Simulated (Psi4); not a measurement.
O$_{2}$Zr (SMILES [O]=[Zr]=[O]), singlet, geometry from GFN2-xTB (such geometries of metal compounds can be far from the true shape) (core potentials on Zr).

Here is a job for Psi4.
```
memory 2 GB

molecule {
0 1
  Zr   -0.14735518   -0.16294999   -0.21094306
  O     1.44787434    0.60647650   -0.38052480
  O    -0.71109845    0.20827346    1.43524010
}

set basis def2-svp

energy('b3lyp')
print_variables()
```

**Question.** What is the computed nuclear repulsion energy (B3LYP/def2-SVP in Psi4)?

**Answer.** 68.9931 Eh

**Question.** Predict the total energy from B3LYP/def2-SVP.

**Answer.** -197.4315 Eh

**Question.** What is the computed dipole moment (B3LYP/def2-SVP)?

**Answer.** 7.79 D

**Question.** Predict the number of basis functions from B3LYP/def2-SVP.

**Answer.** 59
